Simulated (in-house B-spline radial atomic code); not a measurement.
Am⁺. Computed with a B-spline radial atomic code. Model: all-electron spherical atom, spin shells full or empty, radial basis limit, no spin-orbit coupling, Breit or QED, empty-state partial waves extrapolated as (l+1/2)^-4, RPA, G0W0 and static COHSEX of the highest shell as one setting changes (uncorrelated shells keep exact exchange).

Empty levels are discrete states of a finite basis, so the steps are uneven.

Without the two-electron picture change, core correlation of heavy ions comes too large.

Given: element Am; charge 1; filled core Rn; hamiltonian one-electron scalar X2C; mean-field start Hartree-Fock; highest l of empty states 9; nuclear rms radius 5.9048 fm; lowest nl shells left uncorrelated 0; highest mean-field shell 7s up; box radius 23.78 bohr.

Shell: 5f 7 0, 7s 1 0 (electrons up and down).

```json
{"highest empty level kept (hartree)": "1.33", "RPA correlation energy (hartree)": "-0.32073", "G0W0 level (eV)": "-11.644", "G0W0 minus most complete (meV)": "314.7", "COHSEX level (eV)": "-12.132", "linearised minus solved G0W0 (meV)": "0.2"}
{"highest empty level kept (hartree)": "2.67", "RPA correlation energy (hartree)": "-0.5675", "G0W0 level (eV)": "-11.766", "G0W0 minus most complete (meV)": "192.4", "COHSEX level (eV)": "-12.339", "linearised minus solved G0W0 (meV)": "0.2"}
{"highest empty level kept (hartree)": "4.67", "RPA correlation energy (hartree)": "-0.88753", "G0W0 level (eV)": "-11.827", "G0W0 minus most complete (meV)": "131.5", "COHSEX level (eV)": "-12.453", "linearised minus solved G0W0 (meV)": "0.2"}
{"highest empty level kept (hartree)": "8", "RPA correlation energy (hartree)": "-1.2586", "G0W0 level (eV)": "-11.871", "G0W0 minus most complete (meV)": "88.1", "COHSEX level (eV)": "-12.551", "linearised minus solved G0W0 (meV)": "0.2"}
{"highest empty level kept (hartree)": "13.33", "RPA correlation energy (hartree)": "-1.7892", "G0W0 level (eV)": "-11.902", "G0W0 minus most complete (meV)": "56.9", "COHSEX level (eV)": "-12.627", "linearised minus solved G0W0 (meV)": "0.3"}
{"highest empty level kept (hartree)": "24", "RPA correlation energy (hartree)": "?", "G0W0 level (eV)": "?", "G0W0 minus most complete (meV)": "?", "COHSEX level (eV)": "?", "linearised minus solved G0W0 (meV)": "?"}
{"highest empty level kept (hartree)": "40", "RPA correlation energy (hartree)": "-2.8922", "G0W0 level (eV)": "-11.934", "G0W0 minus most complete (meV)": "25.2", "COHSEX level (eV)": "-12.7", "linearised minus solved G0W0 (meV)": "0.3"}
{"highest empty level kept (hartree)": "80", "RPA correlation energy (hartree)": "-3.7805", "G0W0 level (eV)": "-11.946", "G0W0 minus most complete (meV)": "12.3", "COHSEX level (eV)": "-12.729", "linearised minus solved G0W0 (meV)": "0.3"}
{"highest empty level kept (hartree)": "160", "RPA correlation energy (hartree)": "-4.8299", "G0W0 level (eV)": "-11.952", "G0W0 minus most complete (meV)": "6.3", "COHSEX level (eV)": "-12.744", "linearised minus solved G0W0 (meV)": "0.3"}
{"highest empty level kept (hartree)": "333.33", "RPA correlation energy (hartree)": "-5.8391", "G0W0 level (eV)": "-11.956", "G0W0 minus most complete (meV)": "2.8", "COHSEX level (eV)": "-12.754", "linearised minus solved G0W0 (meV)": "0.3"}
{"highest empty level kept (hartree)": "800", "RPA correlation energy (hartree)": "?", "G0W0 level (eV)": "?", "G0W0 minus most complete (meV)": "?", "COHSEX level (eV)": "?", "linearised minus solved G0W0 (meV)": "?"}
{"highest empty level kept (hartree)": "2666.7", "RPA correlation energy (hartree)": "-7.6501", "G0W0 level (eV)": "-11.959", "G0W0 minus most complete (meV)": "0", "COHSEX level (eV)": "-12.763", "linearised minus solved G0W0 (meV)": "0.3"}
```

What follows for highest empty level kept = 24?

RPA correlation energy -2.3265 hartree; G0W0 level -11.923 eV; G0W0 minus most complete 35.4 meV; COHSEX level -12.678 eV; linearised minus solved G0W0 0.3 meV.

What follows for highest empty level kept = 800?

RPA correlation energy -6.885 hartree; G0W0 level -11.958 eV; G0W0 minus most complete 0.8 meV; COHSEX level -12.76 eV; linearised minus solved G0W0 0.3 meV.

Cost: 10 timed runs behind this took 2.8 to 6.8 s of wall time each (median 5.1 s), on one thread of Arm Neoverse V1. The hosts were shared with other jobs, which can slow a run.
